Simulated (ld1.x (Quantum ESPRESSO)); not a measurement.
## Pseudopotential generation for Ga: TM, PBE, scalar-relativistic.

ld1.x (Quantum ESPRESSO) 7.5 was run on this input:

```
&input
   title='Ga', zed=31., rel=1, dft='PBE', iswitch=3,
   config='[Ar] 3d10 4s2 4p1',
   nld=3, rlderiv=0.90, eminld=-13.0, emaxld=5.0, deld=0.04
 /
 &inputp
   pseudotype=2, tm=.true., lloc=2,
   nlcc=.false.,
   file_pseudopw='Ga.UPF', file_wfcaegen='ae.wfc', file_wfcncgen='nc.wfc', file_beta='beta', file_chi='chi'
 /
3
3S  1  0   2.00   0.00  0.70  0.70  0.0
3P  2  1   6.00   0.00  0.60  0.60  0.0
3D  3  2  10.00   0.00  0.80  0.80  0.0
 &test
   configts(1)='3s2 3p6 3d10 4s2 4p1'
 /
```

Command:

```bash
ld1.x < Ga.in > Ga.out
```

The program printed (shortened: banner, matrices, multipoles, cross overlaps and the repeated all-electron block are left out):

```
Program LD1 v.7.5
     --------------------------- All-electron run ----------------------------

     Ga
     scalar relativistic calculation

     atomic number is 31.00
     dft =PBE   lsd =0 sic =0 latt =0  beta=0.20 tr2=1.0E-14
     Exchange-correlation= PBE
                           (   1   4   3   4   0   0   0)
     mesh =1205 r(mesh) = 101.09016 a.u. xmin = -7.00 dx = 0.01250
     1 Ry =  13.60569312 eV, c = 137.03599908

     n l     nl                  e(Ry)          e(Ha)          e(eV)
     1 0     1S 1( 2.00)      -751.8885      -375.9443    -10229.9645
     2 0     2S 1( 2.00)       -92.7792       -46.3896     -1262.3250
     2 1     2P 1( 6.00)       -80.7630       -40.3815     -1098.8366
     3 0     3S 1( 2.00)       -10.8870        -5.4435      -148.1258
     3 1     3P 1( 6.00)        -7.2660        -3.6330       -98.8592
     3 2     3D 1(10.00)        -1.4078        -0.7039       -19.1544
     4 0     4S 1( 2.00)        -0.6577        -0.3288        -8.9483
     4 1     4P 1( 1.00)        -0.1896        -0.0948        -2.5791

     final scf error:  1.8E-15 reached in  28 iterations

     Etot =   -3887.879138 Ry,   -1943.939569 Ha,  -52897.290452 eV

     Ekin =    3953.977613 Ry,    1976.988806 Ha,   53796.606017 eV
     Encl =   -9369.232565 Ry,   -4684.616282 Ha, -127474.903073 eV
     Eh   =    1678.315257 Ry,     839.157629 Ha,   22834.642352 eV
     Exc  =    -150.939443 Ry,     -75.469722 Ha,   -2053.635748 eV

     normalization and overlap integrals

     s(1S/1S) =  1.000000  <r> =   0.0486  <r2> =    0.0032  r(max) =   0.0319
     s(2S/2S) =  1.000000  <r> =   0.2178  <r2> =    0.0560  r(max) =   0.1833
     s(2P/2P) =  1.000000  <r> =   0.1907  <r2> =    0.0446  r(max) =   0.1464
     s(3S/3S) =  1.000000  <r> =   0.6518  <r2> =    0.4906  r(max) =   0.5647
     s(3P/3P) =  1.000000  <r> =   0.6791  <r2> =    0.5442  r(max) =   0.5647
     s(3D/3D) =  1.000000  <r> =   0.8106  <r2> =    0.8629  r(max) =   0.5305
     s(4S/4S) =  1.000000  <r> =   2.3423  <r2> =    6.3902  r(max) =   1.8984
     s(4P/4P) =  1.000000  <r> =   3.4262  <r2> =   14.2371  r(max) =   2.5307

     ------------------------ End of All-electron run ------------------------

     --------------------- Generating NC pseudopotential ---------------------

      Generating local pot.: lloc=2, matching radius rcloc =   0.8000

      Wfc   3S  rcut= 0.698  Using Troullier-Martins method

      Wfc   3P  rcut= 0.601  Using Troullier-Martins method

     ------------------- End of pseudopotential generation -------------------

     Computing logarithmic derivative in   0.90238
     Computing logarithmic derivative in   0.90238
     Computing the partial wave expansion
     R is outside the sphere for l=    0 j= 0.00
     R is outside the sphere for l=    1 j= 0.00
       no projector for channel:   2

     ---------------------- Testing the pseudopotential ----------------------

     Ga
     scalar relativistic calculation

     atomic number is 31.00   valence charge is 21.00
     dft =PBE   lsd =0 sic =0 latt =0  beta=0.20 tr2=1.0E-14
     mesh =1205 r(mesh) = 101.09016 xmin = -7.00 dx = 0.01250

     n l     nl             e AE (Ry)        e PS (Ry)    De AE-PS (Ry)
     1 0     3S   1( 2.00)      -10.88704      -10.88741        0.00037
     2 1     3P   1( 6.00)       -7.26602       -7.26634        0.00032
     3 2     3D   1(10.00)       -1.40782       -1.40782       -0.00000
     2 0     4S   1( 2.00)       -0.65769       -0.70934        0.05165  !
     3 1     4P   1( 1.00)       -0.18956       -0.18903       -0.00053

     eps = 4.3E-15  iter = 29

     Etot =   -3887.879138 Ry,   -1943.939569 Ha,  -52897.290452 eV
     Etotps =  -519.328110 Ry,    -259.664055 Ha,   -7065.818901 eV

     Ekin =     326.635075 Ry,     163.317537 Ha,    4444.096592 eV
     Encl =   -1325.203316 Ry,    -662.601658 Ha,  -18030.309646 eV
     Ehrt =     452.156627 Ry,     226.078314 Ha,    6151.904314 eV
     Ecxc =     -45.580620 Ry,     -22.790310 Ha,    -620.155924 eV
     Epseu=      72.664123 Ry,      36.332062 Ha,     988.645765 eV

     ---------------------- End of pseudopotential test ----------------------
```

Generation and configuration tests took about 1.8 s on one core of a shared server CPU.

Transferability test of the new file with ld1.x, input:

```
&input
   title='Ga', zed=31., rel=1, dft='PBE', iswitch=2,
   config='[Ar] 3d10 4s2 4p1'
 /
 &test
   file_pseudo='Ga.UPF', nconf=8,
   configts(1)='3s2 3p6 3d10 4s2 4p1',
   configts(2)='3s2 3p6 3d10 4s2 4p0',
   configts(3)='3s2 3p6 3d10 4s1 4p0',
   configts(4)='3s2 3p6 3d10 4s0 4p0',
   configts(5)='3s2 3p6 3d10 4s2 4p0.5',
   configts(6)='3s2 3p6 3d10 4s1 4p1',
   configts(7)='3s1 3p6 3d10 4s2 4p1',
   configts(8)='3s2 3p5 3d10 4s2 4p1'
 /
```

```bash
ld1.x < Ga.test.in > Ga.test.out
```

Pseudopotential blocks of its output, shortened (energy terms left out):

```
     ---------------------- Testing the pseudopotential ----------------------

     n l     nl             e AE (Ry)        e PS (Ry)    De AE-PS (Ry)
     1 0     3S   1( 2.00)      -10.88704      -10.88741        0.00037
     2 1     3P   1( 6.00)       -7.26602       -7.26634        0.00032
     3 2     3D   1(10.00)       -1.40782       -1.40782       -0.00000
     2 0     4S   1( 2.00)       -0.65769       -0.70934        0.05165  !
     3 1     4P   1( 1.00)       -0.18956       -0.18903       -0.00053

     eps = 4.4E-15  iter = 29

     Etot =   -3887.879138 Ry,   -1943.939569 Ha,  -52897.290452 eV
     Etotps =  -519.328110 Ry,    -259.664055 Ha,   -7065.818901 eV

     ---------------------- End of pseudopotential test ----------------------

          ---------------------- Testing the pseudopotential ----------------------

     n l     nl             e AE (Ry)        e PS (Ry)    De AE-PS (Ry)
     1 0     3S   1( 2.00)      -11.49565      -11.49309       -0.00256
     2 1     3P   1( 6.00)       -7.87490       -7.87207       -0.00283
     3 2     3D   1(10.00)       -2.01549       -2.01269       -0.00280
     2 0     4S   1( 2.00)       -1.20034       -1.26071        0.06037  !
     3 1     4P   1( 0.00)       -0.66647       -0.66532       -0.00116

     eps = 8.2E-15  iter = 28

     Etot =   -3887.461073 Ry,   -1943.730537 Ha,  -52891.602393 eV
     Etotps =  -518.910696 Ry,    -259.455348 Ha,   -7060.139681 eV
     dEtot_ae =       0.418065 Ry
     dEtot_ps =       0.417415 Ry,   Delta E=       0.000650 Ry

     ---------------------- End of pseudopotential test ----------------------

          ---------------------- Testing the pseudopotential ----------------------

     n l     nl             e AE (Ry)        e PS (Ry)    De AE-PS (Ry)
     1 0     3S   1( 2.00)      -12.38148      -12.42018        0.03870  !
     2 1     3P   1( 6.00)       -8.76072       -8.79955        0.03882  !
     3 2     3D   1(10.00)       -2.89274       -2.93079        0.03806  !
     2 0     4S   1( 1.00)       -1.91606       -2.00756        0.09150  !
     3 1     4P   1( 0.00)       -1.30377       -1.31573        0.01196  !

     eps = 5.8E-15  iter = 25

     Etot =   -3885.908206 Ry,   -1942.954103 Ha,  -52870.474558 eV
     Etotps =  -517.282273 Ry,    -258.641136 Ha,   -7037.983864 eV
     dEtot_ae =       1.970932 Ry
     dEtot_ps =       2.045837 Ry,   Delta E=      -0.074906 Ry

     ---------------------- End of pseudopotential test ----------------------

          ---------------------- Testing the pseudopotential ----------------------

     n l     nl             e AE (Ry)        e PS (Ry)    De AE-PS (Ry)
     1 0     3S   1( 2.00)      -13.35950      -13.45471        0.09521  !
     2 1     3P   1( 6.00)       -9.73803       -9.83253        0.09450  !
     3 2     3D   1(10.00)       -3.85756       -3.95018        0.09262  !
     2 0     4S   1( 0.00)       -2.68834       -2.82550        0.13716  !
     3 1     4P   1( 0.00)       -1.99942       -2.03012        0.03069  !

     eps = 6.2E-15  iter = 25

     Etot =   -3883.609747 Ry,   -1941.804873 Ha,  -52839.202424 eV
     Etotps =  -514.872117 Ry,    -257.436058 Ha,   -7005.192018 eV
     dEtot_ae =       4.269391 Ry
     dEtot_ps =       4.455994 Ry,   Delta E=      -0.186602 Ry

     ---------------------- End of pseudopotential test ----------------------

          ---------------------- Testing the pseudopotential ----------------------

     n l     nl             e AE (Ry)        e PS (Ry)    De AE-PS (Ry)
     1 0     3S   1( 2.00)      -11.16907      -11.16853       -0.00053
     2 1     3P   1( 6.00)       -7.54816       -7.54749       -0.00067
     3 2     3D   1(10.00)       -1.68964       -1.68879       -0.00086
     2 0     4S   1( 2.00)       -0.91338       -0.96893        0.05554  !
     3 1     4P   1( 0.50)       -0.41320       -0.41256       -0.00064

     eps = 8.6E-15  iter = 25

     Etot =   -3887.729917 Ry,   -1943.864958 Ha,  -52895.260192 eV
     Etotps =  -519.179167 Ry,    -259.589583 Ha,   -7063.792415 eV
     dEtot_ae =       0.149221 Ry
     dEtot_ps =       0.148944 Ry,   Delta E=       0.000277 Ry

     ---------------------- End of pseudopotential test ----------------------

          ---------------------- Testing the pseudopotential ----------------------

     n l     nl             e AE (Ry)        e PS (Ry)    De AE-PS (Ry)
     1 0     3S   1( 2.00)      -11.63431      -11.67206        0.03774  !
     2 1     3P   1( 6.00)       -8.01339       -8.05145        0.03806  !
     3 2     3D   1(10.00)       -2.14975       -2.18659        0.03684  !
     2 0     4S   1( 1.00)       -1.28054       -1.35760        0.07706  !
     3 1     4P   1( 1.00)       -0.73071       -0.74038        0.00967  !

     eps = 4.8E-15  iter = 25

     Etot =   -3886.919219 Ry,   -1943.459609 Ha,  -52884.230082 eV
     Etotps =  -518.304388 Ry,    -259.152194 Ha,   -7051.890452 eV
     dEtot_ae =       0.959920 Ry
     dEtot_ps =       1.023722 Ry,   Delta E=      -0.063803 Ry

     ---------------------- End of pseudopotential test ----------------------

          ---------------------- Testing the pseudopotential ----------------------

     n l     nl             e AE (Ry)        e PS (Ry)    De AE-PS (Ry)
     1 0     3S   1( 1.00)      -12.34532      -12.28958       -0.05574  !
     2 1     3P   1( 6.00)       -8.70792       -8.64982       -0.05811  !
     3 2     3D   1(10.00)       -2.78038       -2.72760       -0.05278  !
     2 0     4S   1( 2.00)       -1.42685       -1.52147        0.09462  !
     3 1     4P   1( 1.00)       -0.81928       -0.81127       -0.00801  !

     eps = 5.8E-15  iter = 26

     Etot =   -3876.289000 Ry,   -1938.144500 Ha,  -52739.598585 eV
     Etotps =  -507.757374 Ry,    -253.878687 Ha,   -6908.391014 eV
     dEtot_ae =      11.590138 Ry
     dEtot_ps =      11.570736 Ry,   Delta E=       0.019402 Ry

     ---------------------- End of pseudopotential test ----------------------

          ---------------------- Testing the pseudopotential ----------------------

     n l     nl             e AE (Ry)        e PS (Ry)    De AE-PS (Ry)
     1 0     3S   1( 2.00)      -12.32838      -12.27028       -0.05809  !
     2 1     3P   1( 5.00)       -8.69183       -8.63076       -0.06106  !
     3 2     3D   1(10.00)       -2.76390       -2.70998       -0.05392  !
     2 0     4S   1( 2.00)       -1.42644       -1.52129        0.09485  !
     3 1     4P   1( 1.00)       -0.81928       -0.81105       -0.00823  !

     eps = 2.6E-15  iter = 26

     Etot =   -3879.926213 Ry,   -1939.963106 Ha,  -52789.085391 eV
     Etotps =  -511.397019 Ry,    -255.698510 Ha,   -6957.910908 eV
     dEtot_ae =       7.952925 Ry
     dEtot_ps =       7.931091 Ry,   Delta E=       0.021834 Ry

     ---------------------- End of pseudopotential test ----------------------
```
